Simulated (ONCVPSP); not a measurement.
# Pseudopotential generation for rubidium: ONCV, PBEsol, fully relativistic.

The input file (ONCVPSP 4.0.1):

```
# ATOM AND REFERENCE CONFIGURATION
# atsym  z   nc   nv     iexc    psfile
  Rb 37.00    6    3  -116133      upf
#
#   n    l    f
    1    0    2.00
    2    0    2.00
    2    1    6.00
    3    0    2.00
    3    1    6.00
    3    2   10.00
    4    0    2.00
    4    1    6.00
    5    0    1.00
#
# PSEUDOPOTENTIAL AND OPTIMIZATION
# lmax
    2
#
#   l,   rc,      ep,       ncon, nbas, qcut
    0    2.90    0.00    5    9    4.10
    1    1.65    0.00    3    6    5.10
    2    3.05    0.09    5    8    3.20
#
# LOCAL POTENTIAL
# lloc, lpopt,  rc(5),   dvloc0
    4    5    1.50    6.00
#
# VANDERBILT-KLEINMAN-BYLANDER PROJECTORs
# l, nproj, debl
    0    2    0.80
    1    1    0.90
    2    2    3.40
#
# MODEL CORE CHARGE
# icmod, fcfact, rcfact
    0    0.00    0.00
#
# LOG DERIVATIVE ANALYSIS
# epsh1, epsh2, depsh
   -3.00    5.00    0.02
#
# OUTPUT GRID
# rlmax, drl
    6.00    0.01
#
# TEST CONFIGURATIONS
# ncnf
    4
# nvcnf
#   n    l    f
    3
    4    0    2.00
    4    1    6.00
    5    0    0.00
#
    3
    4    0    2.00
    4    1    6.00
    5    0    0.50
#
    4
    4    0    2.00
    4    1    6.00
    5    0    0.00
    5    1    1.00
#
    3
    4    0    2.00
    4    1    5.00
    5    0    1.00
#
```

Command:

```bash
oncvpspr.x < Rb.dat > Rb.out
```

The program printed (shortened: citation, most of the input echo, consistency checks and plot data are left out):

```
ONCVPSP  (Optimized Norm-Conservinng Vanderbilt PSeudopotential)
relativistic version 4.0.1

#   n    l    f        energy (Ha)
    1    0    2.00    -5.5187535D+02
    2    0    2.00    -7.3712933D+01
    2    1    6.00    -6.4639985D+01    -6.6871263D+01
    3    0    2.00    -1.0929718D+01
    3    1    6.00    -8.1441395D+00    -8.4796069D+00
    3    2   10.00    -3.7965773D+00    -3.8535433D+00
    4    0    2.00    -1.1720619D+00
    4    1    6.00    -5.7659549D-01    -6.0911053D-01
    5    0    1.00    -8.1671977D-02

Reference configufation results
  iterations    25
  all-electron total energy (Ha)   -2.97959921D+03

Begin loop to  construct optimized pseudo wave functions
and semi-local pseudopoentials for all angular momenta

Calculating optimized projector #   1

 for l=   0

    Fraction of norm inside rc  0.986441
    Optimizing pswf for qcut=   4.10 a_B^-1,  ecut=   8.39 Ha
    Residual kinetic energy error=  5.14D-06 Ha

    Energy error per electron        Cutoff
         Ha          eV             Ha
         0.01000     0.27211        2.34
         0.00100     0.02721        3.36
         0.00010     0.00272        5.79
         0.00001     0.00027        7.77

Calculating optimized projector #   2

 for l=   0

    Fraction of norm inside rc  0.083552
    Optimizing pswf for qcut=   4.10 a_B^-1,  ecut=   8.39 Ha
    Residual kinetic energy error=  7.16D-06 Ha

    Energy error per electron        Cutoff
         Ha          eV             Ha
         0.01000     0.27211        1.57
         0.00100     0.02721        2.61
         0.00010     0.00272        5.78
         0.00001     0.00027        8.16

Calculating optimized projector #   1

 for l=   1

    Fraction of norm inside rc  0.504457
    Optimizing pswf for qcut=   5.10 a_B^-1,  ecut=  13.01 Ha
    Residual kinetic energy error=  4.80D-04 Ha

    Energy error per electron        Cutoff
         Ha          eV             Ha
         0.01000     0.27211        4.70
         0.00100     0.02721       11.01
         0.00010     0.00272       36.81
         0.00001     0.00027       63.95

Calculating optimized projector #   1

 for l=   1

    Fraction of norm inside rc  0.528268
    Optimizing pswf for qcut=   5.10 a_B^-1,  ecut=  13.01 Ha
    Residual kinetic energy error=  4.54D-04 Ha

    Energy error per electron        Cutoff
         Ha          eV             Ha
         0.01000     0.27211        4.89
         0.00100     0.02721       10.64
         0.00010     0.00272       36.81
         0.00001     0.00027       64.11

   Wellstate for l =  2  n =  4 kap= -3
     eigenvalue =   0.0900
     asymptotic potential =   0.5900
     half-point radius =  5.4281

   Wellstate for l =  2  n =  8 kap= -3
     eigenvalue =   3.4900
     asymptotic potential =   3.9900
     half-point radius =  5.3883

Calculating optimized projector #   1

 for l=   2

    Fraction of norm inside rc  0.577148
    Optimizing pswf for qcut=   3.19 a_B^-1,  ecut=   5.10 Ha
    Residual kinetic energy error=  3.86D-03 Ha

    Energy error per electron        Cutoff
         Ha          eV             Ha
         0.01000     0.27211        4.30
         0.00100     0.02721        9.64
         0.00010     0.00272       21.36
         0.00001     0.00027       24.70

Calculating optimized projector #   2

 for l=   2

    Fraction of norm inside rc  0.167352
    Optimizing pswf for qcut=   3.19 a_B^-1,  ecut=   5.10 Ha
    Residual kinetic energy error=  4.51D-01 Ha

    Energy error per electron        Cutoff
         Ha          eV             Ha
         0.01000     0.27211       12.87
         0.00100     0.02721       27.92
         0.00010     0.00272       32.21
         0.00001     0.00027       35.18

   Wellstate for l =  2  n =  4 kap=  2
     eigenvalue =   0.0900

   Wellstate for l =  2  n =  8 kap=  2
     eigenvalue =   3.4884

Calculating optimized projector #   1

 for l=   2

    Fraction of norm inside rc  0.581368
    Optimizing pswf for qcut=   3.19 a_B^-1,  ecut=   5.10 Ha
    Residual kinetic energy error=  4.05D-03 Ha

    Energy error per electron        Cutoff
         Ha          eV             Ha
         0.01000     0.27211        4.34
         0.00100     0.02721        9.94
         0.00010     0.00272       21.44
         0.00001     0.00027       24.76

Calculating optimized projector #   2

 for l=   2

    Fraction of norm inside rc  0.167812
    Optimizing pswf for qcut=   3.19 a_B^-1,  ecut=   5.10 Ha
    Residual kinetic energy error=  4.59D-01 Ha

    Energy error per electron        Cutoff
         Ha          eV             Ha
         0.01000     0.27211       12.99
         0.00100     0.02721       27.99
         0.00010     0.00272       32.24
         0.00001     0.00027       35.20

Construct Vanderbilt / Kleinmman-Bylander projectors

B matrix Hermiticity error, ll=  0  kap= -1
   1   2    4.2517D-05

  Orthonormal projector coefficients -1.1219E+00  6.8713E-01

B matrix Hermiticity error, ll=  2  kap= -3
   1   2   -4.8902D-05

  Orthonormal projector coefficients -1.5626E+00 -1.3252E+00

B matrix Hermiticity error, ll=  2  kap=  2
   1   2   -4.9631D-05

  Orthonormal projector coefficients -1.5754E+00 -1.2902E+00

 Orthonormal scalar projector coefficients, l =  1
 -1.0941E+00 -5.9314E-04

 Orthonormal spin-orbit projector coefficients, l =  1
  8.7884E-02 -1.4768E-02

 Orthonormal scalar projector coefficients, l =  2
 -1.5677E+00 -1.3112E+00 -8.5505E-05 -3.0883E-05

 Orthonormal spin-orbit projector coefficients, l =  2
 -1.8127E-02  8.8309E-03  4.1105E-03 -3.6661E-03

Pseudoatom total energy  -24.336533

Diagnostic tests using Vanderbilt-Kleinman-Bylander pseudopotentials
  relativistic with J = L +/- 1/2 projectors

   l  kap   rcore       rmatch      e in        delta e    norm test   slope test

   0  -1   2.9135515   3.0020132  -1.1720619   0.0000003   1.0000916   1.0000825
   0  -1   2.9135515   3.0020132  -0.0816720   0.0000001   1.0000064   1.0000048

   1  -2   1.6504962   1.7006088  -0.5765955   0.0000342   1.0000086   1.0002034
   1   1   1.6504962   1.7006088  -0.6091105   0.0000439   1.0000094   1.0001484

   2  -3   3.0563743   3.1491725   0.0900000   0.0000002   1.0000137   1.0000137
   2   2   3.0563743   3.1491725   0.0884066   0.0000004   1.0000144   1.0000144
   2  -3   3.0563743   3.1491725   3.4900000   0.0000259   1.0000479   1.0000479
   2   2   3.0563743   3.1491725   3.4875749   0.0000266   1.0000465   1.0000465

Diagnostic tests using Vanderbilt-Kleinman-Bylander pseudopotentials
  relativistic with scalar and spin-orbit non-local projectors

   l  kap   rcore       rmatch      e in        delta e    norm test   slope test

   0  -1   2.9135515   3.0020132  -1.1720619   0.0000003   1.0000916   1.0000825
   0  -1   2.9135515   3.0020132  -0.0816720   0.0000001   1.0000064   1.0000048

   1  -2   1.6504962   1.7006088  -0.5765955   0.0000491   1.0000055   1.0002585
   1   1   1.6504962   1.7006088  -0.6091105   0.0000602   1.0000054   1.0001985

   2  -3   3.0563743   3.1491725   0.0900000   0.0000193   0.9999916   0.9999916
   2   2   3.0563743   3.1491725   0.0884066   0.0000197   0.9999920   0.9999920
   2  -3   3.0563743   3.1491725   3.4900000   0.0000368   1.0000510   1.0000510
   2   2   3.0563743   3.1491725   3.4875749   0.0000374   1.0000495   1.0000495

Ghost test for J = L + 1/2

 Testing for bound ghosts
   n   l    E NL Schr. Eq   E Basis Diag.   E Cutoff

   1   0       -1.172062       -1.172034     41.44
   2   0       -0.081672       -0.066511     41.44

   2   1       -0.576561       -0.574094     36.05

 Testing for highly-localized positive-energy ghosts
       l    <radius>/rc     E Basis Diag.   E Cutoff

Ghost test for J = L - 1/2

 Testing for bound ghosts
   n   l    E NL Schr. Eq   E Basis Diag.   E Cutoff

   1   0       -1.172062       -1.172034     41.44
   2   0       -0.081672       -0.066511     41.44

   2   1       -0.609067       -0.607016     36.05

 Testing for highly-localized positive-energy ghosts
       l    <radius>/rc     E Basis Diag.   E Cutoff

Test configuration 0

   n   l kap    f        eae           eps        diff
   1   0  -1  2.0000 -551.87534878
   2   0  -1  2.0000  -73.71293340
   2   1  -2  4.0000  -64.63998518
   2   1   1  2.0000  -66.87126318
   3   0  -1  2.0000  -10.92971815
   3   1  -2  4.0000   -8.14413946
   3   1   1  2.0000   -8.47960693
   3   2  -3  6.0000   -3.79657727
   3   2   2  4.0000   -3.85354329
   4   0  -1  2.0000   -1.17206194   -1.17206161    3.23E-07
   4   1  -2  4.0000   -0.57659549   -0.57656124    3.42E-05
   4   1   1  2.0000   -0.60911053   -0.60906664    4.39E-05
   5   0  -1  1.0000   -0.08167198   -0.08167183    1.49E-07

    Total energies and differences
      AE_ref= -2.97959921E+03  AE_tst= -2.97959921E+03  dif=  0.00E+00
      PS_ref= -2.43365332E+01  PS_tst= -2.43365332E+01  dif=  0.00E+00
      PSP excitation error=  0.00E+00

Test configuration 1

   n   l kap    f        eae           eps        diff
   1   0  -1  2.0000 -552.08695796
   2   0  -1  2.0000  -73.92437412
   2   1  -2  4.0000  -64.85141157
   2   1   1  2.0000  -67.08269030
   3   0  -1  2.0000  -11.14102456
   3   1  -2  4.0000   -8.35542040
   3   1   1  2.0000   -8.69089825
   3   2  -3  6.0000   -4.00782560
   3   2   2  4.0000   -4.06479537
   4   0  -1  2.0000   -1.38202791   -1.38241364   -3.86E-04
   4   1  -2  4.0000   -0.78458010   -0.78459256   -1.25E-05
   4   1   1  2.0000   -0.81741287   -0.81743585   -2.30E-05
   5   0  -1  0.0000   -0.21730711   -0.21730711    0.00E+00

    Total energies and differences
      AE_ref= -2.97959921E+03  AE_tst= -2.97944968E+03  dif=  1.50E-01
      PS_ref= -2.43365332E+01  PS_tst= -2.41869965E+01  dif=  1.50E-01
      PSP excitation error= -7.40E-06

Test configuration 2

   n   l kap    f        eae           eps        diff
   1   0  -1  2.0000 -551.97357690
   2   0  -1  2.0000  -73.81108978
   2   1  -2  4.0000  -64.73813812
   2   1   1  2.0000  -66.96941666
   3   0  -1  2.0000  -11.02781672
   3   1  -2  4.0000   -8.24222857
   3   1   1  2.0000   -8.57770006
   3   2  -3  6.0000   -3.89465344
   3   2   2  4.0000   -3.95162094
   4   0  -1  2.0000   -1.26965911   -1.26979605   -1.37E-04
   4   1  -2  4.0000   -0.67354891   -0.67352408    2.48E-05
   4   1   1  2.0000   -0.70617061   -0.70614312    2.75E-05
   5   0  -1  0.5000   -0.14856290   -0.14856758   -4.69E-06

    Total energies and differences
      AE_ref= -2.97959921E+03  AE_tst= -2.97954183E+03  dif=  5.74E-02
      PS_ref= -2.43365332E+01  PS_tst= -2.42791531E+01  dif=  5.74E-02
      PSP excitation error= -7.33E-07

Test configuration 3

   n   l kap    f        eae           eps        diff
   1   0  -1  2.0000 -551.92947503
   2   0  -1  2.0000  -73.76709393
   2   1  -2  4.0000  -64.69410633
   2   1   1  2.0000  -66.92538030
   3   0  -1  2.0000  -10.98392757
   3   1  -2  4.0000   -8.19833155
   3   1   1  2.0000   -8.53380320
   3   2  -3  6.0000   -3.85075409
   3   2   2  4.0000   -3.90772141
   4   0  -1  2.0000   -1.22594254   -1.22605694   -1.14E-04
   4   1  -2  4.0000   -0.62924593   -0.62907580    1.70E-04
   4   1   1  2.0000   -0.66196186   -0.66180077    1.61E-04
   5   0  -1  0.0000   -0.10458161   -0.21730711   -1.13E-01
   5   1  -2  0.6667   -0.04837032   -0.04838242   -1.21E-05
   5   1   1  0.3333   -0.04948996   -0.04950627   -1.63E-05

    Total energies and differences
      AE_ref= -2.97959921E+03  AE_tst= -2.97954438E+03  dif=  5.48E-02
      PS_ref= -2.43365332E+01  PS_tst= -2.42817670E+01  dif=  5.48E-02
      PSP excitation error=  6.39E-05

Test configuration 4

   n   l kap    f        eae           eps        diff
   1   0  -1  2.0000 -552.34947261
   2   0  -1  2.0000  -74.18076787
   2   1  -2  4.0000  -65.10864872
   2   1   1  2.0000  -67.34007807
   3   0  -1  2.0000  -11.39201869
   3   1  -2  4.0000   -8.60622485
   3   1   1  2.0000   -8.94187408
   3   2  -3  6.0000   -4.25804173
   3   2   2  4.0000   -4.31508689
   4   0  -1  2.0000   -1.58512277   -1.58737691   -2.25E-03
   4   1  -2  3.3333   -0.96659571   -0.96563641    9.59E-04
   4   1   1  1.6667   -1.00228364   -1.00124038    1.04E-03
   5   0  -1  1.0000   -0.29660906   -0.29665086   -4.18E-05

    Total energies and differences
      AE_ref= -2.97959921E+03  AE_tst= -2.97882159E+03  dif=  7.78E-01
      PS_ref= -2.43365332E+01  PS_tst= -2.35593574E+01  dif=  7.77E-01
      PSP excitation error=  4.50E-04
```

The run took about 6.5 s on one core of a shared server CPU.
